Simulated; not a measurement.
Species: Ne III. Configuration: [He] 2s2 2p4 (the NIST ground configuration).

Method: Dirac Kohn-Sham, exchange-only PBE, spin-unpolarised, spherical densities, point nucleus; open shells fill j = l - 1/2 first; computed with a radial shooting solver on a logarithmic mesh with Libxc functionals.

Energy parts (eV):
| part | energy |
|---|---|
| total | -3437.719 |
| kinetic | 3445.989 |
| electron-nucleus | -7979.904 |
| Hartree | 1391.471 |
| exchange | -295.275 |

Orbitals (lengths in bohr, moments of r in powers of bohr; <r^-3> diverges for s and p1/2; r(max) is where P^2 peaks; r(90%) holds 90 % of the orbital's charge):
orbital  occ.  eigenvalue (eV)  r(max)  r(90%)  <r^-3>  <1/r>
1s1/2       2        -880.7542  0.1026   0.282       -  9.631
2s1/2       2         -76.8293  0.6591    1.31       -  1.758
2p1/2       2         -53.7451  0.5797    1.38       -  1.639
2p3/2       2         -53.6093  0.5809    1.38   14.54  1.635

The highest occupied level is 2p3/2 at -53.609 eV. The density falls to 0.001 e/bohr^3 at r = 2.39 bohr. For comparison, the ionisation energy in NIST's Atomic Spectra Database is 63.423 eV (measured). In exact Kohn-Sham theory the highest level is minus the ionisation energy, but local and semilocal functionals leave it too shallow, through self-interaction and a potential that decays too fast; potentials with the right tail come closer.

Beside tabulated values, note that spin-unpolarised runs miss the spin-polarisation part of the exchange energy of open shells.

Time and hardware: the calculation behind this needed 0.05 s (wall time) on one thread (processor not recorded).
